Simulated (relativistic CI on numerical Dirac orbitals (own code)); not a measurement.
**Level scheme of Db34+**

Method of calculation: Dirac-Coulomb-Breit CI, orbitals from a KLI potential per configuration, a model potential for QED, unscaled Slater integrals (own radial code, finite nucleus).

Configurations in the expansion (outside the closed core [Kr] 4d10 4f14): 5s2 5p6 5d3, 5s2 5p6 5d2 5f, 5s2 5p5 5d4, 5s2 5p6 5d2 5g, 5s2 5p6 5d2 6s, 5s 5p6 5d4, 5s2 5p6 5d 5f 6s, 5s2 5p6 5d2 6p, 5s 5p6 5d3 5f, 5s2 5p6 5d 6s 6p, 5s2 5p6 5d 5f2, 5s2 5p6 5f3, 5s2 5p6 5f2 5g, 5s2 5p6 5f2 6s, 5s2 5p6 5f2 6p, 5s2 5p6 5d 5g2, 5s2 5p6 5f 5g2, 5s2 5p6 5g3, 5s2 5p6 5g2 6s, 5s2 5p6 5g2 6p, 5s2 5p6 5d 6s2, 5s2 5p6 5f 6s2, 5s2 5p6 5g 6s2, 5s2 5p6 6s2 6p, 5p6 5d5, 5p5 5d6, 5s2 5p6 5d 5f 6p, 5s2 5p6 5f 5g 6p, 5s2 5p6 5f 6s 6p, 5s2 5p6 5f 6p2. Double excitations out of closed p, d and f shells are left out; levels of such configurations are missing from the list, as are those of other unlisted configurations, and high levels can miss mixing partners. These lack a partner that the ground configuration has and come out too high: 5s 5p6 5d3 5f.

The lowest level is 5s2 5p6 5d3 4F_3/2, with 42 % of that term; Hund's rules for 5s2 5p6 5d3 give 4F with J = 3/2, in agreement.

```
No.  Configuration  Term     J   E (eV)    %  Next component (%)  Lifetime (s)
  1    5s2 5p6 5d3    4F   3/2    0.000   42               41 2D              
  2    5s2 5p6 5d3    4F   5/2   24.143   80               17 2D      6.01e-06
  3    5s2 5p6 5d3    4P   3/2   25.700   38               33 4F      7.71e-06
  4    5s2 5p6 5d3    4P   1/2   27.306   57               43 2P      2.02e-05
  5    5s2 5p6 5d3    2G   7/2   27.460   50               29 4F      1.63e-03
  6    5s2 5p6 5d3    2H   9/2   27.591   48               41 2G      1.33e+02
  7    5s2 5p6 5d3    2D   5/2   34.225   47               28 4P      6.94e-05
  8    5s2 5p6 5d3    4F   7/2   50.934   69               28 2G      3.43e-06
  9    5s2 5p6 5d3    4F   9/2   52.627   49               40 2H      5.85e-06
 10    5s2 5p6 5d3    4P   3/2   53.471   40               37 2D      3.05e-06
 11    5s2 5p6 5d3    2P   1/2   54.360   57               43 4P      4.55e-06
 12    5s2 5p6 5d3    4P   5/2   54.674   45               33 2D      5.45e-06
 13    5s2 5p6 5d3    2H  11/2   55.663  100                          1.48e-05
 14    5s2 5p6 5d3    2D   5/2   57.558   44               42 2F      9.30e-06
 15    5s2 5p6 5d3    2F   7/2   57.780   76               22 2G      1.16e-05
 16    5s2 5p6 5d3    2D   3/2   63.295   82               14 2P      6.38e-06
 17    5s2 5p6 5d3    2G   9/2   79.235   48               40 4F      2.97e-06
 18    5s2 5p6 5d3    2P   3/2   82.702   43               39 2D      2.84e-06
 19    5s2 5p6 5d3    2D   5/2   85.660   58               22 2F      2.45e-06
 20    5p5 5d4(3P)   4P°   3/2  142.029   21              19 4D°      9.92e-11
 21    5p5 5d4(5D)   6D°   5/2  163.286   26              26 4D°      9.61e-11
 22    5p5 5d4(5D)   4P°   1/2  166.334   28              23 2P°      5.05e-11
 23    5p5 5d4(3P)   4D°   7/2  166.552   23              20 2F°      9.74e-11
 24    5p5 5d4(3F)   4F°   9/2  166.865   29              21 4G°      1.20e-10
 25    5p5 5d4(3P)   2D°   3/2  166.976   26              22 4F°      1.06e-10
 26    5p5 5d4(3F)   4G°  11/2  169.036   32              27 2H°      2.22e-10
 27    5p5 5d4(1G)   2G°   7/2  169.345   23              20 2F°      8.17e-11
 28    5p5 5d4(3G)   4F°   5/2  171.076   24              22 2F°      8.54e-11
 29    5p5 5d4(3F)   4D°   3/2  172.057   23              18 4P°      8.09e-11
 30    5p5 5d4(3F)   4D°   5/2  173.390   25              18 4F°      6.85e-11
 31    5p5 5d4(3F)   2G°   9/2  174.827   31              21 4F°      2.51e-10
 32    5p5 5d4(3F)   4F°   7/2  175.610   25              23 2F°      1.63e-10
 33    5p5 5d4(3H)   4G°   5/2  178.263   32              30 2F°      3.43e-12
 34    5p5 5d4(5D)   4D°   1/2  182.045   33              26 2P°      1.40e-12
 35    5p5 5d4(1F)   2D°   3/2  182.080   32              25 4F°      2.13e-12
 36    5p5 5d4(5D)   6D°   7/2  188.525   31              16 4D°      7.02e-11
 37    5p5 5d4(5D)   6D°   9/2  188.954   30              15 4H°      1.70e-10
 38    5p5 5d4(5D)   6D°   3/2  190.381   22              18 2P°      4.28e-11
 39    5p5 5d4(5D)   4P°   1/2  190.728   32              30 4D°      1.18e-10
 40    5p5 5d4(3F)   4G°  11/2  191.389   32              24 4H°      2.03e-10
 41    5p5 5d4(3G)   4F°   5/2  192.174   24              21 6P°      1.11e-10
 42    5p5 5d4(3D)   4D°   7/2  192.608   30              19 4F°      4.71e-11
 43    5p5 5d4(3G)   4H°  13/2  193.420   45              45 4I°      1.36e-10
 44    5p5 5d4(3F)   4D°   5/2  193.522   38              14 4P°      2.67e-11
 45    5p5 5d4(3G)   4F°   7/2  194.152   28              25 4G°      5.46e-11
```

Energies count from the lowest computed level; ° marks odd parity; lifetimes are radiative, by E1, M1, E2, M2, E3 decay to levels of this space only. Percentages are summed over parent terms; the parents shown are those of the largest component, closed shells are left out there.

The mean weight of the leading LS term, summed over parents, in these 45 levels is 40 %, and that of the leading jj configuration (from the same eigenvectors) 95 %, so jj coupling describes them better and the LS labels are nominal.

At this charge energies of transitions that change n are usually good to better than 1 %, and those within a shell (Δn = 0) to a few per cent. Terms inside the open d or f shell come out 10 to 20 % too wide with unscaled integrals.

LS names give the leading component of a level, which can be under half, so a name can repeat, a term be missing and a line seem to break the LS rules.

Run time: the calculation behind this took 5.1 s of wall time on one thread of Intel Xeon Platinum 8259CL (Skylake/Cascade Lake). The host was shared with other jobs, which can slow a run.
